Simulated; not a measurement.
Cm XXIX, configuration [Kr] 4d10 4f14 5s2 5p5 6s1 (not the ground configuration).

Method: scalar-relativistic Kohn-Sham, r2SCAN, spin-polarised, spherical densities, finite nucleus; open shells are filled with parallel spins first (spin-orbit coupling, left out, can overturn this in heavy ions); meta-GGA in the generalised Kohn-Sham scheme; Fermi nuclear charge, rms radius 5.8153 fm; computed with a radial shooting solver on a logarithmic mesh with Libxc functionals.

Energy parts (Ry):
| part | energy |
|---|---|
| total | -61747.1580 |
| kinetic | 74024.5095 |
| electron-nucleus | -153601.9199 |
| Hartree | 18787.6562 |
| exchange-correlation | -957.4038 |

Orbitals (lengths in bohr, moments of r in powers of bohr; r(max) is where P^2 peaks; r(90%) holds 90 % of the orbital's charge):
orbital,occ.,eigenvalue (Ry),r(max),r(90%)
1s up,1,-9527.574,0.007508,0.0238
1s down,1,-9527.518,0.007508,0.0238
2s up,1,-1860.683,0.04517,0.0841
2s down,1,-1860.665,0.04517,0.0841
2p up,3,-1532.893,0.03908,0.0829
2p down,3,-1532.860,0.03908,0.0829
3s up,1,-519.3297,0.1281,0.204
3s down,1,-519.3053,0.1281,0.204
3p up,3,-428.8841,0.1319,0.215
3p down,3,-428.8559,0.1319,0.215
3d up,5,-355.3531,0.1081,0.202
3d down,5,-355.3220,0.1081,0.202
4s up,1,-176.4756,0.2839,0.424
4s down,1,-176.4159,0.2840,0.424
4p up,3,-146.6639,0.3049,0.462
4p down,3,-146.6056,0.3049,0.462
4d up,5,-118.3590,0.3069,0.487
4d down,5,-118.2923,0.3069,0.486
4f up,7,-89.23704,0.2634,0.489
4f down,7,-89.16680,0.2634,0.488
5s up,1,-78.40985,0.5680,0.809
5s down,1,-78.17368,0.5680,0.808
5p up,3,-67.82806,0.6213,0.886
5p down,2,-67.57079,0.6211,0.884
6s up,1,-44.39698,1.008,1.35
6s down,0,-43.55187,1.002,1.35

The highest occupied level is 6s up at -604.05 eV. Spin moment in Bohr magnetons: 2. The spin density at the nucleus is 5277 e/bohr^3 (1s -1, 2s 19, 3s 23, 4s 22, 5s -15, 6s 5230). The electron density at the nucleus is 9.653e+06 e/bohr^3 (large components only).

Timing: the calculation behind this took 0.25 s on one thread (processor not recorded).
